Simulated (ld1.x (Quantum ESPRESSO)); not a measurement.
**Pseudopotential generation for Cd (Z = 48): RRKJ, PBEsol, scalar-relativistic.**

ld1.x (Quantum ESPRESSO) 7.5 was run on this input:

```
&input
   title='Cd', zed=48., rel=1, dft='PBESOL', iswitch=3,
   config='[Kr] 4d10 5s2 5p0',
   nld=3, rlderiv=2.55, eminld=-7.0, emaxld=5.0, deld=0.02
 /
 &inputp
   pseudotype=2, tm=.false., lloc=-1, rcloc=1.10,
   nlcc=.true.,
   file_pseudopw='Cd.UPF', file_wfcaegen='ae.wfc', file_wfcncgen='nc.wfc', file_beta='beta', file_chi='chi'
 /
3
5S  1  0   2.00   0.00  2.35  2.35  0.0
4P  2  1   6.00   0.00  1.10  1.10  0.0
4D  3  2  10.00   0.00  1.40  1.40  0.0
 &test
   configts(1)='4p6 4d10 5s2 5p0'
 /
```

Command:

```bash
ld1.x < Cd.in > Cd.out
```

Output (shortened: banner, matrices, multipoles, cross overlaps and the repeated all-electron block are left out):

```
[... start of the log left out ...]
     s(2P/2P) =  1.000000  <r> =   0.1149  <r2> =    0.0161  r(max) =   0.0888
     s(3S/3S) =  1.000000  <r> =   0.3586  <r2> =    0.1470  r(max) =   0.3259
     s(3P/3P) =  1.000000  <r> =   0.3573  <r2> =    0.1482  r(max) =   0.3178
     s(4S/4S) =  1.000000  <r> =   0.8789  <r2> =    0.8756  r(max) =   0.7916
     s(4P/4P) =  1.000000  <r> =   0.9602  <r2> =    1.0571  r(max) =   0.8427
     s(3D/3D) =  1.000000  <r> =   0.3348  <r2> =    0.1334  r(max) =   0.2668
     s(4D/4D) =  1.000000  <r> =   1.2908  <r2> =    2.0377  r(max) =   0.9790
     s(5S/5S) =  1.000000  <r> =   2.8796  <r2> =    9.6109  r(max) =   2.3194
     s(5P/5P) =  1.000000  <r> =   4.5063  <r2> =   24.6582  r(max) =   3.2914

     ------------------------ End of All-electron run ------------------------

     --------------------- Generating NC pseudopotential ---------------------

      Generating local potential from pseudized AE potential:
      Matching radius rcloc =   1.1000

      Local pseudo, rcloc= 1.109 Estimated cut-off energy=    20.51 Ry

      Computing core charge for nlcc:

       r > 0.59 : true rho core
       r < 0.59 : rho core = a sin(br)/r    a=  41.70  b=   4.48

      Integrated core pseudo-charge :   8.59

      Wfc   5S  rcut= 2.349  Estimated cut-off energy=       22.39 Ry
     l=   0 Node at 0.75299175
      This function has    1 nodes for 0 < r <    2.349

 %%%%%%%%%%%%%%%%%%%%%%%%%%%%%%%%%%%%%%%%%%%%%%%%%%%%%%%%%%%%%%%%%%%%%%%%%%%%%%
     Error in routine compute_phi (1):
     phi has nodes before r_c
 %%%%%%%%%%%%%%%%%%%%%%%%%%%%%%%%%%%%%%%%%%%%%%%%%%%%%%%%%%%%%%%%%%%%%%%%%%%%%%

     stopping ...
```

The run stopped because the RRKJ expansion in Bessel functions gave a pseudo-wave with a node inside its radius.

The run took about 0.09 s on one core of a shared server CPU.
